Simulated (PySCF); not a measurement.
A species of formula C8H11BO has this rotational fingerprint, computed with PBE0-D3(BJ)/def2-SVP geometry optimisation, gas phase (PySCF):

```
Rotational constants : A = 1915, B = 1141, C = 721.7 MHz
Dipole components    : |μa| = 0.65 D, |μb| = 2.38 D, |μc| = 0.05 D
Inertial defect      : -6.36 u·Å²
κ                    : -0.30
```

**Question.** Which candidate fits, each taken in the one conformer that was computed?
A. `[CH3:1][B:2]([CH3:3])[c:4]1[cH:5][cH:6][c:7]([OH:8])[cH:9][cH:10]1` with C6–C7–O8–H 0°
B. `[CH3:1][O:2][C:3]1=[CH:4][CH:5]=[CH:6][CH:7]=[CH:8][B:9]1[CH3:10]` with C1–O2–C3–C4 0°

**Answer.** B. It is COC1=CC=CC=CB1C, an asymmetric top. The candidates at the same level (rigid rotor, commonest isotopes):

| SMILES | A (MHz) | B (MHz) | C (MHz) | μa (D) | μb (D) | μc (D) | Δ (u·Å²) | point group | rotor |
| --- | --- | --- | --- | --- | --- | --- | --- | --- | --- |
| COC1=CC=CC=CB1C | 1915 | 1141 | 721.7 | 0.65 | 2.38 | 0.05 | -6.36 | near Cs | asymmetric top |
| CB(C)c1ccc(O)cc1 | 3292 | 738.6 | 607.8 | 1.05 | 1.34 | 0.02 | -6.24 | – | near-prolate asymmetric top |

`CB(C)c1ccc(O)cc1` has A 72 % too high. No structure here is proved a minimum.

Run times: of two timed runs behind this (PBE0-D3(BJ)/def2-SVP geometry optimisation; inputs of 21 atoms), the shorter took 3.4 min of wall time and the longer 11 min, on one thread of Arm Neoverse V2 (where recorded). Some hosts were shared with other jobs, which can slow a run.
